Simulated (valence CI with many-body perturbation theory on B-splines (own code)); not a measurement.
# At IV: electric-dipole lines

Method: relativistic CI+MBPT: four valence electrons over a frozen Dirac-Fock core [Xe] 4f14 5d10, a basis of 11 s, 11 p, 10 d, 8 f, 5 g, 2 h functions for each j, with the one-electron correlation potential Σ1, the two-electron term Σ2, the three-electron term Σ3, Breit, model QED; selected CI, second order for the rest, scaled by the run's own slope (own B-spline code, finite nucleus).

No measured spectrum was set against this ion. As an estimate, levels hold to about 250 cm⁻¹ or 0.2 % of their energy and the worst to 1 %, as in measured heavy ions of charge 2 to 7; those with d or f electrons hold less well. Among the levels kept, up to 390 cm⁻¹ of a level comes from second order outside the variational space, and about a tenth of that is noise between levels of different J, which matters for small intervals. The list stops below the first excitations out of the core.

Lines 1 to 50 of 493 in falling wavelength, among levels below 28.901 eV, chosen from the strongest by gf and those to the six lowest levels. Wavelengths and rates use the calculated energies, so an error of 300 cm⁻¹ moves a line at 24640 Å by 7.4 % and its rate by three times that or more. Electric multipoles are in the length gauge, E1 and E2 with the static RPA response of the core. Weak lines are less certain than strong ones. Lines between different terms over intervals too small for the method are left out, as are lines whose strength nearly cancels. Where a level lies close to another of its J and parity, the split of strength between their lines is uncertain. The highest levels of a list are the least certain.

Levels are named by their leading jj configuration (3d3/2^4 stands for four electrons in 3d with j = 3/2), which in mixed levels can hold well under half, so a name can repeat and another be missing. Letters in brackets count levels of one name in rising energy.

| λ vac (Å) | Upper | Lower | A (s⁻¹) | log gf | Branch % |
| --- | --- | --- | --- | --- | --- |
| 24640 | (6s 6p3/2^3) J=1 | (6s^2 6p3/2 7p1/2) J=1 | 1.81e+04 | -2.31 | 0.0 |
| 24300 | (6s^2 6p3/2 7p3/2) J=1 | (6s 6p3/2^3) J=1 | 2.97e+03 | -3.10 | 0.0 |
| 22770 | (6s^2 6p1/2 7p3/2) J=2 | (6s^2 6p3/2 6d3/2) J=3 | 2.23e+04 | -2.06 | 0.0 |
| 21990 | (6s^2 6p1/2 7p1/2) J=0 | (6s 6p1/2 6p3/2^2) J=1 [b] | 4.52e+04 | -2.48 | 0.0 |
| 20140 | (6s^2 6p1/2 7d3/2) J=1 | (5f5/2 6s^2 6p3/2) J=1 | 5.90e+03 | -2.97 | 0.0 |
| 19810 | (6s^2 6p1/2 7d3/2) J=2 | (5f5/2 6s^2 6p3/2) J=2 | 2.97e+03 | -3.06 | 0.0 |
| 18850 | (5f7/2 6s^2 6p1/2) J=3 | (6s^2 6p3/2 6d5/2) J=4 | 1.77e+03 | -3.18 | 0.0 |
| 18360 | (6s^2 6p3/2 6d5/2) J=3 | (6s^2 6p1/2 7p3/2) J=2 | 3.79e+03 | -2.87 | 0.0 |
| 18350 | (6s^2 6p3/2 6d3/2) J=2 | (5f5/2 6s^2 6p1/2) J=3 | 7.16e+03 | -2.74 | 0.0 |
| 18210 | (6s^2 6p1/2 7d3/2) J=1 | (6s^2 6p3/2 7p3/2) J=1 | 9.19e+03 | -2.86 | 0.0 |
| 18010 | (6s^2 6p3/2 7p3/2) J=0 | (6s^2 6p1/2 8s) J=1 | 1.40e+05 | -2.17 | 0.0 |
| 18000 | (6s^2 6p1/2 7d5/2) J=2 | (6s^2 6p3/2 7p3/2) J=1 | 8.62e+03 | -2.68 | 0.0 |
| 17690 | (6s^2 6p1/2 7p3/2) J=2 | (6s^2 6p3/2 7s) J=1 | 1.35e+04 | -2.50 | 0.0 |
| 17460 | (6s^2 6p3/2 7p3/2) J=2 | (6s 6p3/2^3) J=1 | 1.70e+03 | -3.41 | 0.0 |
| 17080 | (6s^2 6p1/2 7d5/2) J=2 | (6s^2 6p3/2 7p3/2) J=3 | 1.29e+04 | -2.55 | 0.0 |
| 16840 | (6s 6p1/2^2 6d3/2) J=1 | (6s^2 6p1/2 7d3/2) J=1 | 5.85e+04 | -2.13 | 0.0 |
| 14780 | (6s^2 6p1/2 7d3/2) J=2 | (5f7/2 6s^2 6p3/2) J=3 | 3.14e+03 | -3.29 | 0.0 |
| 13990 | (6s 6p1/2^2 6d3/2) J=2 | (6s^2 6p1/2 7d5/2) J=3 | 6.15e+03 | -3.04 | 0.0 |
| 13550 | (6s^2 6p1/2 7d3/2) J=1 | (5f5/2 6s^2 6p3/2) J=2 | 4.27e+04 | -2.45 | 0.0 |
| 13440 | (6s^2 6p1/2 7d5/2) J=2 | (5f5/2 6s^2 6p3/2) J=2 | 8.10e+03 | -2.96 | 0.0 |
| 13280 | (6s 6p1/2^2 6d3/2) J=2 | (6s^2 6p1/2 7d3/2) J=1 | 2.54e+04 | -2.47 | 0.0 |
| 13050 | (6s^2 6p1/2 7p1/2) J=1 | (6s 6p1/2 6p3/2^2) J=2 [b] | 9.08e+04 | -2.16 | 0.0 |
| 12890 | (6s^2 6p1/2 7d5/2) J=3 | (5f5/2 6s^2 6p3/2) J=2 | 1.27e+04 | -2.65 | 0.0 |
| 12260 | (6s^2 6p1/2 8p1/2) J=1 | (6s^2 6p1/2 7d5/2) J=2 | 6.29e+04 | -2.37 | 0.0 |
| 12180 | (6s^2 6p3/2 6d5/2) J=3 | (5f5/2 6s^2 6p1/2) J=2 | 2.71e+04 | -2.37 | 0.0 |
| 12160 | (6s^2 6p1/2 8p1/2) J=1 | (6s^2 6p1/2 7d3/2) J=1 | 3.10e+06 | -0.69 | 1.0 |
| 12090 | (6s 6p1/2^2 6d3/2) J=1 | (6s^2 6p1/2 7d3/2) J=2 | 9.08e+05 | -1.22 | 0.2 |
| 11610 | (6s^2 6p3/2 7p1/2) J=1 | (6s 6p3/2^3) J=2 | 4.32e+04 | -2.58 | 0.0 |
| 11100 | (5f5/2 6s^2 6p1/2) J=2 | (6s 6p1/2 6p3/2^2) J=1 [b] | 9.38e+04 | -2.06 | 0.0 |
| 11000 | (5f7/2 6s^2 6p3/2) J=2 | (6s 6p3/2^3) J=1 | 2.28e+05 | -1.68 | 0.0 |
| 10930 | (6s^2 6p1/2 8s) J=1 | (6s^2 6p3/2 7p1/2) J=2 | 1.40e+05 | -2.12 | 0.0 |
| 10920 | (6s^2 6p1/2 7d5/2) J=2 | (5f7/2 6s^2 6p3/2) J=3 | 1.41e+05 | -1.90 | 0.0 |
| 10870 | (6s^2 6p3/2 7p1/2) J=2 | (6s 6p3/2^3) J=2 | 1.29e+05 | -1.94 | 0.0 |
| 10710 | (5f5/2 6s^2 6p3/2) J=3 | (6s 6p3/2^3) J=2 | 7.03e+04 | -2.07 | 0.0 |
| 10550 | (6s^2 6p1/2 7d5/2) J=3 | (5f7/2 6s^2 6p3/2) J=3 | 6.07e+03 | -3.15 | 0.0 |
| 10420 | (6s^2 6p3/2 6d5/2) J=3 | (5f7/2 6s^2 6p1/2) J=3 | 8.37e+03 | -3.02 | 0.0 |
| 10270 | (6s^2 6p1/2 8s) J=1 | (6s^2 6p3/2 7p1/2) J=1 | 1.42e+04 | -3.17 | 0.0 |
| 10130 | (6s 6p1/2^2 6d3/2) J=1 | (6s^2 6p1/2 8s) J=1 | 1.03e+06 | -1.32 | 0.2 |
| 10030 | (6s^2 6p3/2 6d5/2) J=1 | (6s^2 6p1/2 7p3/2) J=2 | 2.43e+04 | -2.96 | 0.0 |
| 9883 | (6s^2 6p1/2 7p3/2) J=2 | (6s^2 6p3/2 6d5/2) J=2 | 1.17e+04 | -3.07 | 0.0 |
| 9784 | (6s 6p1/2^2 6d3/2) J=1 | (6s^2 6p1/2 8s) J=0 | 4.32e+05 | -1.73 | 0.1 |
| 9690 | (6s^2 6p3/2 6d3/2) J=2 | (6s^2 6p1/2 7p1/2) J=1 | 1.25e+05 | -2.06 | 0.0 |
| 9478 | (6s^2 6p1/2 8p1/2) J=1 | (6s^2 6p1/2 7d3/2) J=2 | 3.19e+07 | 0.11 | 10.5 |
| 9426 | (6s^2 6p1/2 7d3/2) J=2 | (5f5/2 6s^2 6p3/2) J=3 | 2.06e+04 | -2.86 | 0.0 |
| 9410 | (6s^2 6p1/2 7p1/2) J=1 | (6s 6p1/2 6p3/2^2) J=1 [a] | 2.26e+05 | -2.05 | 0.0 |
| 9304 | (6s^2 6p1/2 7d3/2) J=2 | (6s^2 6p3/2 7p1/2) J=2 | 5.26e+04 | -2.47 | 0.0 |
| 9044 | (6s^2 6p3/2 6d3/2) J=1 | (6s^2 6p1/2 7p1/2) J=1 | 2.72e+04 | -3.00 | 0.0 |
| 8906 | (6s^2 6p3/2 7p3/2) J=0 | (6s 6p3/2^3) J=1 | 1.99e+06 | -1.63 | 0.3 |
| 8822 | (6s^2 6p1/2 7d3/2) J=2 | (6s^2 6p3/2 7p1/2) J=1 | 7.31e+03 | -3.37 | 0.0 |
| 8725 | (6s 6p1/2^2 6d3/2) J=2 | (6s^2 6p1/2 8s) J=1 | 1.97e+04 | -2.95 | 0.0 |

(1) How does gf follow from A for the line at 10270 Å?

Answers

(1) gf = 1.4992 × (2J+1)_upper × A / σ², with σ = 9733 cm⁻¹ and 2J+1 = 3: gf = 0.000674.

The calculation behind this took 4.4 min on one thread of Intel Xeon at 2.3 GHz. The host was shared, so the time is rough.
